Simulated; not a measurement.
A structure relaxed at PBE-D4/def2-SVP, charge 0, singlet:

Cartesian coordinates in Å:
```
Mo -0.1210 -0.2331 0.4425
C -1.4353 1.1021 -1.0823
C -2.1782 -0.0602 -0.9111
H -1.7058 2.0149 -0.5296
H -0.8239 1.2460 -1.9858
H -2.1572 -0.8664 -1.6600
H -3.0274 -0.0908 -0.2112
C 1.1326 -0.8364 1.8599
O 1.8319 -1.1967 2.7216
C 1.5000 1.4800 -0.0780
C 0.7723 2.0033 0.9844
H 2.4874 1.0271 0.1007
H 1.2962 1.8062 -1.1090
H -0.0322 2.7359 0.8191
H 1.1595 1.9544 2.0137
C -1.0632 -1.9677 0.6617
O -1.6034 -2.9871 0.8360
C 0.7074 -1.0976 -1.6551
C 1.5770 -1.6124 -0.7008
H -0.0987 -1.7270 -2.0624
H 0.9975 -0.2279 -2.2637
H 2.5609 -1.1541 -0.5190
H 1.4611 -2.6412 -0.3264
C -1.2780 0.4774 1.8921
O -1.9593 0.8513 2.7624
```

Task: Give its formula, name or SMILES and point group.

Result: fac-Mo(C2H4)3(CO)3 (C9H12MoO3). Point group C3 (tolerance 0.1 Å).

Task: Summarise the bond lengths by kind (pairs closer than 1.2 times the sum of covalent radii, bridged metal pairs left out).

Result: 9 × C–Mo 1.99 to 2.47 Å; 3 × C–C 1.39 Å; 3 × C–O 1.17 Å; 12 × C–H 1.10 Å. The metal has 9 neighbours: C 2.42 Å, C 2.47 Å, C 1.99 Å, C 2.42 Å, C 2.47 Å, C 1.99 Å, C 2.42 Å, C 2.47 Å, C 1.99 Å.

In the def2 sets Mo takes a core potential; there is no spin–orbit coupling.

Time and hardware: the PBE-D4/def2-SVP relaxation behind this (25 atoms in its input) took 3.9 min on 4 threads of Intel Xeon at 2.5 GHz. Command: `dft run in.yaml --threads 4 --pin off --events-out ev --progress --plain --max-ram 9574MiB`. The host was shared with other jobs. The program was a development build.
